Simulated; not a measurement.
Reactions of CH6BSb (`[BH2][SbH][CH3]`).

Isolated molecules relaxed with PBE0-D4/def2-TZVP; ΔE leaves out vibrations. CBS: MP2 limit from def2 TZ/QZ plus the TZ coupled-cluster correction, frozen cores. This one scheme is used for every species. DFT in def2-TZVPP. B3LYP here is the variant with VWN-RPA as its local correlation; programs differ in this. Elements past krypton have def2 core potentials. For Ge, Sb outer-core shells are correlated without core-valence functions, which leaves a few kJ/mol of doubt a bond. Scalar relativity is left out up to krypton. Each species was taken in one conformer, which may not be the lowest. Close contacts that the SMILES don't draw, and that count in the energies: O···B 1.66 Å in `BC(O)O`; B···O 1.72 Å in `BOC(B)O`.

```
                                                                           reaction  MP2/CBS(def2) (kJ/mol)  B3LYP-D4 (kJ/mol)
                                 `[BH2][SbH][CH3]` + CH₃SH → `C[S][SbH][CH3]` + BH₃                     -47                -44
                                                  `[BH2][SbH][CH3]` → `C[BH][SbH2]`                     -31                -39
`[BH2][SbH][CH3]` + `F[CH2][AlH][O][SiH3]` → `[BH2][SbH][SiH3]` + `C[O][AlH][CH2]F`                     146                132
                       `[BH2][SbH][CH3]` + `N=C(F)S` → `B/N=C(/F)S` + `[CH3][SbH2]`                    -103               -122
                  `[BH2][SbH][CH3]` + `OCN[SiH3]` → `[CH3][SbH][CH2]O` + `BN[SiH3]`                    -148               -147
                           `[BH2][SbH][CH3]` + `BC(O)O` → `BOC(B)O` + `[CH3][SbH2]`                    -110               -123
                                   `[BH2][SbH][CH3]` + H₂O → `[CH3][SbH][OH]` + BH₃                       9                  0
                  `[BH2][SbH][CH3]` + `[NH2][GeH3]` → `B[NH][GeH3]` + `[CH3][SbH2]`                    -137               -149
                                  `[BH2][SbH][CH3]` + NH₃ → `[CH3][SbH][NH2]` + BH₃                      28                 25
                                       `[BH2][SbH][CH3]` + H₂ → `[CH3][SbH2]` + BH₃                       2                -11
```

Q: Give the CCSD(T)/CBS values in the same order. (An estimate is asked.)

A: Computed: -40, -33, 141, -101, -144, -112, 9, -139, 29, -4 kJ/mol.

Largest T1 diagnostic: 0.015, for `[BH2][SbH][SiH3]`.

Wall times of runs on species here (2 to 11 atoms): PBE0-D4/def2-TZVPP single point (23 runs), 0.05 to 4.3 s each; B3LYP-D4/def2-TZVPP single point (23 runs), 0.1 to 6.5 s each; PBE0-D4/def2-TZVP relaxation (23 runs), 0.15 s to 2.1 min each; PBE0-D4/def2-TZVP vibrational analysis (19 runs), 0.15 s to 2.7 min each; CCSD(T)/def2-TZVPP single point (23 runs), 0.1 s to 6.4 min each. They ran on 2 to 4 threads of various AMD EPYC, Arm Neoverse and Intel Xeon processors (where recorded). Some hosts were shared, and the program was a development build.
